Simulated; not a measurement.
All-electron atom: Ne III in 1s1 2s2 2p4 3s1 (not the ground configuration). Method: scalar-relativistic Kohn-Sham, exchange-only r2SCAN, spin-unpolarised, spherical densities, finite nucleus; meta-GGA in the generalised Kohn-Sham scheme; Fermi nuclear charge, rms radius 3.0055 fm; computed with a radial shooting solver on a logarithmic mesh with Libxc functionals.

Normalised radial functions P(r) = r R(r), r in bohr:

```
   r/bohr * 3s (the largest magnitude, 0.688, reaches the edge; | marks zero)
  0.01014                             | *
  0.01442                             |  *
   0.0205                             |   *
  0.02916                             |    *
  0.04179                             |     *
  0.05942                             |      *
  0.08449                             |      *
   0.1201                             |     *
   0.1708                             |  *
   0.2429                          *  |
   0.3454                    *        |
   0.4911                *            |
   0.6983                   *         |
   0.9929                             | *
    1.423                             |                *
    2.024                             |                          *
    2.877                             |                       *
    4.091                             |           *
    5.818                             |  *
    8.272                             *
```

3s: eigenvalue -20.333 eV, 2 radial nodes at r = 0.204, 0.952 bohr, <r> = 2.55 bohr, 90 % of the charge inside 3.75 bohr.

Time and hardware: the calculation behind this took 0.04 s on one thread (processor not recorded).
